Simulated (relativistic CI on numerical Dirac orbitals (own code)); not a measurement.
**One change at a time: Bh101+**

Base calculation: Dirac-Coulomb-Breit CI, separate exchange-only KLI orbitals for each configuration, model QED (radiative potential, 1s self-energy scaled to tabulated hydrogen-like ionisation energies), unscaled Slater integrals.

Configurations in the expansion (outside the closed core 1s2): 2s2 2p2, 2s 2p3, 2p4, 2s2 2p 3s, 2s2 2p 3p, 2s2 2p 3d, 2p3 3s, 2p3 3p, 2s 2p2 3s, 2p3 3d, 2s 2p2 3p, 2s2 2p 4s, 2s 2p2 3d, 2s2 2p 4p, 2s2 2p 4d, 2s2 3s2, 2s2 2p 4f, 2s2 3s 3p, 2s2 3s 3d, 2s2 2p 5s, 2s2 3p2, 2s2 2p 5p, 2s2 2p 5d, 2s2 2p 5f, 2s2 2p 5g, 2s2 3p 3d, 2s2 3d2, 2s 2p 3s2, 2s 2p2 4s, 2s 2p2 4p, 2s 2p 3s 3p, 2s 2p2 4d, 2s 2p2 4f, 2s 2p 3s 3d, 2s 2p 3p2, 2s 2p 3p 3d. Levels of other configurations are missing.

Variants: (1) P86 correlation estimate; (2) QED terms removed; (3) only the first 3 configurations. Shifts of the energy above 2s2 2p2 3P_0, in eV, for the lowest level and the first level of each name with at least 55 % of one term (blank where a level changes its place among those of its configuration and J or its character, or is not in the variant):

| Level | Base | Δ(1) | Δ(2) | Δ(3) |
| --- | --- | --- | --- | --- |
| 2s2 2p2 3P_0 | 0.0 | 0.0 | 0.0 | 0.0 |
| 2s2 2p2 3P_1 | 8708.6 | 0.0 | +6.1 | -3.0 |
| 2s2 2p2 1D_2 | 8719.9 | 0.0 | +6.1 | -3.0 |
| 2s2 2p2 3P_2 | 17532.0 | 0.0 | +13.1 | -4.3 |
| 2s2 2p2 1S_0 | 17644.2 | 0.0 | +13.2 | -4.4 |
| 2s 2p3 3D°_3 | 17993.1 | -0.2 | +73.8 | -4.3 |
| 2s 2p3 3P°_0 | 18136.1 | -0.2 | +73.9 | -4.1 |
| 2s 2p3 1D°_2 | 18170.0 | -0.2 | +73.9 | -3.7 |
| 2s 2p3 3P°_1 | 18177.7 | -0.2 | +73.9 | -4.0 |
| 2p4 3P_2 | 18761.9 | -0.3 | +134.8 | -3.1 |
| 2p4 1S_0 | 18875.9 | -0.3 | +134.8 | -2.9 |
| 2s2 2p 3s 3P°_0 | 26638.9 | +1.3 | +1.0 |  |
| 2s2 2p 3s 3P°_1 | 26641.1 | +1.3 | +0.8 |  |
| 2s2 2p 3p 3D_1 | 26787.7 | +1.3 | +19.2 |  |

At this charge energies of transitions that change n are usually good to better than 1 %, and those within a shell (Δn = 0) to a few per cent.

Ionisation energy from the two ground configurations alone: base 46087 eV; QED terms removed 46113.3 eV. The NIST ASD value (theoretical) is 46100 eV.

LS names give the leading component of a level, which can be under half, so a name can repeat, a term be missing and a line seem to break the LS rules.

Time and hardware: 4 timed runs behind this took 0.05 to 3.5 s of wall time each, on one thread (processor not recorded).
